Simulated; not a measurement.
**Molecular dynamics of C2H9AlClN**

The input (input.yaml):

```yaml
crystal:
  periodic: [false, false, false]
  atoms:
    - { symbol: Al, position_ang: [0.4366, -0.3218, 0.0697] }
    - { symbol: Cl, position_ang: [1.9298, 1.7778, 0.4267] }
    - { symbol: C, position_ang: [0.2785, -0.752, -1.8529] }
    - { symbol: "N", position_ang: [0.6329, -1.3362, 1.5107] }
    - { symbol: H, position_ang: [0.197, 1.4707, 0.5076] }
    - { symbol: C, position_ang: [-1.1768, 1.2456, 0.5173] }
    - { symbol: H, position_ang: [1.1533, -1.3139, -2.1948] }
    - { symbol: H, position_ang: [0.237, 0.1561, -2.4591] }
    - { symbol: H, position_ang: [-0.5961, -1.3539, -2.1112] }
    - { symbol: H, position_ang: [0.4395, -2.3228, 1.6152] }
    - { symbol: H, position_ang: [1.1408, -1.0264, 2.3304] }
    - { symbol: H, position_ang: [-1.5961, 0.259, 0.7413] }
    - { symbol: H, position_ang: [-1.5904, 1.6071, -0.4192] }
    - { symbol: H, position_ang: [-1.4859, 1.9107, 1.3183] }
magnetization:
  spin_polarized: true
basis:
  gaussian: { orbitals: STO-3G }
hamiltonian:
  xc: pbe
  dispersion: d4
md:
  timestep: 0.5
  n_steps: 150
  ensemble: nve
  temperature: 100.0
  initial_velocities: maxwell_boltzmann
  seed: 108388
```

Launched with:

```bash
$ dft run input.yaml --threads 1 --pin off --max-ram 2048MiB --backend cpu --events-out ev --progress --plain --runs-dir out
```

It starts from a rough guess of a transition structure, not a stationary point.

Output, in part (step lines, the closing report, with atoms numbered from 0):

```
md step     0: t =     0.00 fs  T =   100.0 K  F+E_penalty+E_count = -22555.60312526 eV  E_kin = 0.155112 eV  conserved = -22555.44801326 eV  (24 SCF iters)
md step     1: t =     0.50 fs  T =   135.4 K  F+E_penalty+E_count = -22555.65894379 eV  E_kin = 0.210069 eV  conserved = -22555.44887480 eV  (26 SCF iters)
md step     2: t =     1.00 fs  T =   172.7 K  F+E_penalty+E_count = -22555.71711218 eV  E_kin = 0.267807 eV  conserved = -22555.44930544 eV  (26 SCF iters)
md step     3: t =     1.50 fs  T =   206.9 K  F+E_penalty+E_count = -22555.77024534 eV  E_kin = 0.320949 eV  conserved = -22555.44929678 eV  (26 SCF iters)
md step     4: t =     2.00 fs  T =   237.8 K  F+E_penalty+E_count = -22555.81786006 eV  E_kin = 0.368789 eV  conserved = -22555.44907096 eV  (26 SCF iters)
[... lines left out ...]
Total energy: -22556.89385083 eV, -828.9505594062 hartree
Atom 0 at     1.117905    -0.476041    -0.034981 Å, force    -0.869540     2.447846    -1.215580 eV/Å
Atom 1 at     2.039305     1.654502     0.430284 Å, force    -1.010279    -2.984988    -0.623712 eV/Å
Atom 2 at     0.198613    -0.895797    -1.845254 Å, force     0.829942     0.913014     1.373487 eV/Å
Atom 3 at     0.638569    -1.366663     1.393630 Å, force     0.467724     0.617187    -0.267617 eV/Å
Atom 4 at    -2.652665     2.960369     1.062066 Å, force    -0.376287    -0.136180    -0.152674 eV/Å
Atom 5 at    -2.384036     1.925806     0.771440 Å, force    -0.296900    -0.144269     1.634620 eV/Å
Atom 6 at     0.907133    -1.211410    -2.645076 Å, force    -0.224096    -0.105160     0.396759 eV/Å
Atom 7 at    -0.399576    -0.037260    -2.284857 Å, force     0.585526    -0.696604     0.772166 eV/Å
Atom 8 at    -0.499706    -1.727374    -1.605045 Å, force     0.151407     0.134365    -0.355805 eV/Å
Atom 9 at    -0.217260    -1.943629     1.478521 Å, force    -0.254913    -0.462091    -0.347711 eV/Å
Atom 10 at     0.847529    -1.021037     2.350213 Å, force     0.274855     0.167141     0.282076 eV/Å
Atom 11 at    -1.525437     1.682640     1.479374 Å, force    -0.719305    -0.212456    -1.284231 eV/Å
Atom 12 at    -2.124186     1.950174    -0.300038 Å, force     0.298193    -0.390782     0.138556 eV/Å
Atom 13 at    -3.266498     1.230611     0.976776 Å, force     1.143673     0.852979    -0.350334 eV/Å
Dipole moment:    -0.304881    -0.769729     0.025970 e Å
```

The steps, from the saved trajectory:

```csv
time (fs),T (K),potential energy less start (eV),conserved less start (meV/atom)
0,100,0.000,0.00
2.5,267,-0.260,-0.06
5,341,-0.378,-0.29
7.5,319,-0.339,0.00
10,598,-0.776,-0.25
12.5,538,-0.679,0.05
15,821,-1.121,-0.12
17.5,976,-1.362,-0.27
20,1175,-1.674,-0.47
22.5,1197,-1.703,-0.09
25,1192,-1.695,-0.06
27.5,1286,-1.847,-0.49
30,1074,-1.515,-0.29
32.5,912,-1.262,-0.14
35,755,-1.016,0.02
37.5,959,-1.338,-0.37
40,1093,-1.544,-0.33
42.5,1188,-1.690,-0.16
45,1230,-1.754,-0.06
47.5,1325,-1.903,-0.24
50,1436,-2.078,-0.43
52.5,1309,-1.877,-0.07
55,1263,-1.806,-0.17
57.5,1067,-1.500,-0.03
60,1122,-1.593,-0.51
62.5,791,-1.070,0.12
65,845,-1.160,-0.36
67.5,576,-0.736,0.18
70,897,-1.245,-0.60
72.5,657,-0.860,0.26
75,928,-1.291,-0.47
```

The run went to its last step. The conserved energy stayed within 0.61 meV per atom of its start (net change -0.47 meV per atom), so the integration is sound. The kinetic energy rose, since the run started high on the potential surface and went downhill. It ends in pieces (CH4 + CH5AlClN), so much of that is their flight and rotation, not heat. A run of 0.075 ps of so small a system gives no equilibrium averages. The orbitals were unrestricted but ended closed-shell. Limits of this set-up: minimal basis.

The planned step would form Al1–C6, Cl2–H5 and break Al1–Cl2, H5–C6. These pairs go: Al1–C6 2.29 → 4.32 Å, Cl2–H5 1.76 → 4.91 Å, Al1–Cl2 2.60 → 2.37 Å, H5–C6 1.39 → 1.11 Å. In the last frame they stand as before the step (other bonds may differ from the relaxed reactants and products). Also parted: Al1–H5 1.86 → 5.22 Å. It ends as CH4 + CH5AlClN. Pairs count as bonded within 1.25 times the sum of covalent radii (0.12 Å more for H–H).

Last frame:

```xyz
14
Properties=species:S:1:pos:R:3
Al 1.118 -0.476 -0.035
Cl 2.039 1.655 0.430
C 0.199 -0.896 -1.845
N 0.639 -1.367 1.394
H -2.653 2.960 1.062
C -2.384 1.926 0.771
H 0.907 -1.211 -2.645
H -0.400 -0.037 -2.285
H -0.500 -1.727 -1.605
H -0.217 -1.944 1.478
H 0.848 -1.021 2.350
H -1.525 1.683 1.479
H -2.124 1.950 -0.300
H -3.267 1.231 0.977
```

The run took 11 min on 1 thread of Arm Neoverse V2, with other jobs on the host, peak memory 0.12 GiB.
